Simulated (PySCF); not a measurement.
**A series of derivatives of C#CC[SiH]1CC1F**

Parent skeleton `[CH:1]#[C:2][CH2:3][SiH:4]1[CH2:5][CH:6]1[F:7]`; one hydrogen on atom 1 is replaced by X. Hydrogens on one atom are averaged.

- PBE0/pcSseg-1 with gauge-including orbitals
- GFN2-xTB structure
- code: PySCF 2.14
- in vacuum, one computed conformer, equivalent nuclei averaged, non-relativistic Hamiltonian

Shifts are taken against calculated references (same method and geometry level): TMS for 13C (σref 186.93) and 29Si (σref 349.16) and 1H (σref 31.72); 19F (σref 170.95) vs CFCl3.

Parent (X = H): C1 74.7, C2 82.5, C3 -0.2, Si4 -112.6, C5 6.3, C6 78.6, F7 -254.8, H(C3) 2.00, H(Si4) 3.60 ppm. Effects are Δδ = δ(X) − δ(H), positive for deshielding.

Known members:
```
      X     C1     C2    C3   Si4    C5    C6    F7  H(C3)  H(Si4)
ethynyl   -1.1   -6.5  +1.2  +1.2  +0.4  +0.2  +0.7  +0.11   +0.06
 CH2NH2  +15.9   +0.3  +0.5  -0.9  +0.1  +0.1  -0.5  +0.02   +0.01
  CHCl2   +8.2  +17.6  +1.2  +1.9  +0.4  -0.1  +1.1  +0.12   +0.08
```

Four more derivatives gave (Δδ, ppm):
```csv
compound,C1,C2,C3,Si4,C5,C6,F7,H(C3),H(Si4)
1,+12.3,+11.8,+1.7,+1.1,+0.0,+0.1,+0.2,+0.18,+0.07
2,+3.1,+13.0,+0.9,+1.9,+2.3,-0.2,-2.2,+0.16,-0.10
3,+11.9,+0.2,-2.9,-0.3,+0.4,+0.7,-3.1,+0.15,-0.26
4,+15.9,-6.5,+0.0,-0.9,+1.2,+0.6,-3.2,-0.03,-0.30
```

Their substituents are CH=NMe, COOH, cPr, nPr. Which is which?

Results:

1: X = CH=NMe (C/N=C/C#CC[Si@@H]1C[C@H]1F); 2: X = COOH (O=C(O)C#CC[Si@@H]1C[C@@H]1F); 3: X = nPr (CCCC#CC[Si@@H]1C[C@@H]1F); 4: X = cPr (F[C@@H]1C[Si@@H]1CC#CC1CC1).

Unscaled 19F shifts against computed CFCl3 carry errors that often reach 10 to 50 ppm.

Timing: 8 timed runs behind this (PBE0/pcSseg-1 NMR shielding; inputs of 14 to 23 atoms) took 21 s to 1.8 min of wall time each (median 74 s), on one thread of Arm Neoverse N1 or Arm Neoverse V1. The hosts were shared, so the times are rough.
